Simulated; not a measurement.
The numbers below are computed, except where a source is named.
Po83+, 1 electrons, occupied as 1s1 (the NIST ground configuration).

Code: a radial shooting solver on a logarithmic mesh with Libxc functionals. Model: scalar-relativistic Kohn-Sham, PBEsol, spin-polarised, spherical densities, finite nucleus; open shells are filled with parallel spins first (spin-orbit coupling, left out, can overturn this in heavy ions); Fermi nuclear charge, rms radius 5.5628 fm.

Energy parts (hartree):
| part | energy |
|---|---|
| total | -3937.1198 |
| kinetic | 4969.4254 |
| electron-nucleus | -8908.0419 |
| Hartree | 31.0436 |
| exchange-correlation | -29.5469 |

Orbitals (lengths in bohr, moments of r in powers of bohr; <r^-3> diverges for s and p1/2):
orbital  occ.  eigenvalue (hartree)      <r^2>  <1/r>  <r^-3>
1s up       1             -3914.520  0.0003283  106.1       -

The highest occupied level is 1s up at -106520 eV. The spin density at the nucleus is 1492853 e/bohr^3 (1s 1492853). The density falls to 0.001 e/bohr^3 at r = 0.11 bohr. For comparison, the ionisation energy in NIST's Atomic Spectra Database is 106983.4 eV (theoretical). In exact Kohn-Sham theory the highest level is minus the ionisation energy; the functional's error, spin-orbit coupling or QED terms that a run lacks, the filling of open shells and the uncertainty of a tabulated value can all part the two. Spin moment in Bohr magnetons: 1. Summed over all electrons, <r^2> = 0.0003283 bohr^2, which gives a Langevin (diamagnetic) susceptibility term of -0.00026 x 10^-6 cm^3/mol. The electron density at the nucleus is 1.493e+06 e/bohr^3 (large components only).

The run behind this needed 0.03 s of wall time on one thread (processor not recorded).
